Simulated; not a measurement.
The dubnium ion Db+, configuration [Rn] 5f14 6d2 7s2.

Method: Dirac Kohn-Sham, PBE, spin-unpolarised, spherical densities, point nucleus; open shells are shared between the two j in proportion to 2j + 1; computed with a radial shooting solver on a logarithmic mesh with Libxc functionals.

Energy parts (hartree):
part                        energy
total                  -39792.7486
kinetic                 53907.1893
electron-nucleus      -107531.2588
Hartree                 14449.5651
exchange-correlation     -618.2441

Orbitals (lengths in bohr, moments of r in powers of bohr):
1s1/2: occ. 2; eigenvalue (hartree) -5946.903; <r^4> 9.201e-08; <1/r> 162.0
2s1/2: occ. 2; eigenvalue (hartree) -1171.931; <r^4> 0.00001157; <1/r> 42.32
2p1/2: occ. 2; eigenvalue (hartree) -1133.400; <r^4> 6.329e-06; <1/r> 42.04
2p3/2: occ. 4; eigenvalue (hartree) -854.3432; <r^4> 0.00001576; <1/r> 26.61
3s1/2: occ. 2; eigenvalue (hartree) -308.0103; <r^4> 0.0004138; <1/r> 15.02
3p1/2: occ. 2; eigenvalue (hartree) -290.7719; <r^4> 0.0003427; <1/r> 14.85
3p3/2: occ. 4; eigenvalue (hartree) -224.2718; <r^4> 0.0006628; <1/r> 10.74
3d3/2: occ. 4; eigenvalue (hartree) -199.0071; <r^4> 0.0004049; <1/r> 10.65
3d5/2: occ. 6; eigenvalue (hartree) -186.8140; <r^4> 0.0004824; <1/r> 9.960
4s1/2: occ. 2; eigenvalue (hartree) -84.66835; <r^4> 0.007923; <1/r> 6.408
4p1/2: occ. 2; eigenvalue (hartree) -76.66746; <r^4> 0.007826; <1/r> 6.273
4p3/2: occ. 4; eigenvalue (hartree) -58.22333; <r^4> 0.01391; <1/r> 4.872
4d3/2: occ. 4; eigenvalue (hartree) -46.18502; <r^4> 0.01356; <1/r> 4.702
4d5/2: occ. 6; eigenvalue (hartree) -43.02939; <r^4> 0.01569; <1/r> 4.459
4f5/2: occ. 6; eigenvalue (hartree) -27.17557; <r^4> 0.01374; <1/r> 4.232
4f7/2: occ. 8; eigenvalue (hartree) -26.27447; <r^4> 0.01471; <1/r> 4.141
5s1/2: occ. 2; eigenvalue (hartree) -20.52957; <r^4> 0.1229; <1/r> 2.928
5p1/2: occ. 2; eigenvalue (hartree) -17.15052; <r^4> 0.1394; <1/r> 2.806
5p3/2: occ. 4; eigenvalue (hartree) -12.16745; <r^4> 0.2510; <1/r> 2.263
5d3/2: occ. 4; eigenvalue (hartree) -7.37060; <r^4> 0.3640; <1/r> 2.048
5d5/2: occ. 6; eigenvalue (hartree) -6.64756; <r^4> 0.4292; <1/r> 1.947
5f5/2: occ. 6; eigenvalue (hartree) -1.23535; <r^4> 1.689; <1/r> 1.485
5f7/2: occ. 8; eigenvalue (hartree) -1.11290; <r^4> 1.942; <1/r> 1.442
6s1/2: occ. 2; eigenvalue (hartree) -3.39812; <r^4> 2.708; <1/r> 1.235
6p1/2: occ. 2; eigenvalue (hartree) -2.33269; <r^4> 4.108; <1/r> 1.109
6p3/2: occ. 4; eigenvalue (hartree) -1.49300; <r^4> 9.247; <1/r> 0.8740
6d3/2: occ. 0.8; eigenvalue (hartree) -0.42057; <r^4> 57.63; <1/r> 0.5833
6d5/2: occ. 1.2; eigenvalue (hartree) -0.37121; <r^4> 77.50; <1/r> 0.5406
7s1/2: occ. 2; eigenvalue (hartree) -0.49308; <r^4> 133.0; <1/r> 0.4361

The highest occupied level is 6d5/2 at -10.101 eV. Summed over all electrons, <r^2> = 72.29 bohr^2, which gives a Langevin (diamagnetic) susceptibility term of -57.3 x 10^-6 cm^3/mol.

Cost: the calculation behind this took 0.26 s on one thread (processor not recorded).
